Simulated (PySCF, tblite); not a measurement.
Isomers of C6H13NOSi. Method: GFN2-xTB as coded in tblite; computed harmonic values from a numerical Hessian at the method's own geometry, unscaled. Against measured fundamentals such values can be off by several per cent, at times by over 20. Modes of hydrogen on silicon can be 10 to 20 % off. One conformer each.

Electronic energies: PBE0/pcSseg-1 single points on the GFN2-xTB geometries (PySCF, gas phase).

| SMILES | electronic energy, lowest = 0 (kcal/mol) |
| --- | --- |
| C=C[C@H](C)N[SiH2]C(C)=O | 37.1 |
| C=CC/C(=N\[SiH3])[C@@H](C)O | 47.0 |
| COC1=C[C@@H](CN)[SiH2]C1 | 43.7 |
| CCCN[Si@@H]1C=CCO1 | 0.0 |

Q: How do GFN2-xTB zero-point energies change the relative energies?

A: 
```csv
SMILES,ZPE (kcal/mol),of it from modes above 1550 cm⁻¹,electronic (kcal/mol),"with ZPE, lowest = 0 (kcal/mol)",lowest mode (cm⁻¹),rings
CCCN[Si@@H]1C=CCO1,114.3,57.5,0.0,0.0,32,1
C=C[C@H](C)N[SiH2]C(C)=O,109.7,59.4,37.1,32.6,11,0
COC1=C[C@@H](CN)[SiH2]C1,111.9,58.8,43.7,41.3,41,1
C=CC/C(=N\[SiH3])[C@@H](C)O,108.5,58.4,47.0,41.2,35,0
```

The zero-point energies span 5.8 kcal/mol, from `C=CC/C(=N\[SiH3])[C@@H](C)O` to `CCCN[Si@@H]1C=CCO1`. The lowest isomer stays, but the order above it changes.

Q: And how do the electronic energies of GFN2-xTB itself compare?

A: `CCCN[Si@@H]1C=CCO1` 0.0; `C=C[C@H](C)N[SiH2]C(C)=O` 44.6; `COC1=C[C@@H](CN)[SiH2]C1` 49.9; `C=CC/C(=N\[SiH3])[C@@H](C)O` 37.1 kcal/mol, lowest = 0. Against the energies above, taken from the same isomer `CCCN[Si@@H]1C=CCO1`, the largest difference is 9.9 kcal/mol.

Q: What do entropy and thermal enthalpy add at 298.15 K and 1 bar (rigid rotor, harmonic oscillator, one conformer each)?

A: 
| SMILES | point group | symmetry number | S (cal/(mol K)) | H − H(0) (kcal/mol) | ZPE + H − H(0) − TS (kcal/mol) |
| --- | --- | --- | --- | --- | --- |
| CCCN[Si@@H]1C=CCO1 | C1 | 1 | 104.3 | 7.45 | 90.7 |
| COC1=C[C@@H](CN)[SiH2]C1 | C1 | 1 | 102.7 | 7.54 | 88.8 |
| C=CC/C(=N\[SiH3])[C@@H](C)O | C1 | 1 | 110.7 | 8.37 | 83.9 |

Not tabulated: `C=C[C@H](C)N[SiH2]C(C)=O` (lowest mode only 11 cm⁻¹).

Wall times with 22 atoms in the input: PBE0/pcSseg-1 NMR shielding in PySCF (4 runs), 49 s to 1.8 min each. They ran on one thread of Arm Neoverse N1 or Arm Neoverse V2. Each time covers all that its run computed. The hosts were shared, so the times are rough.
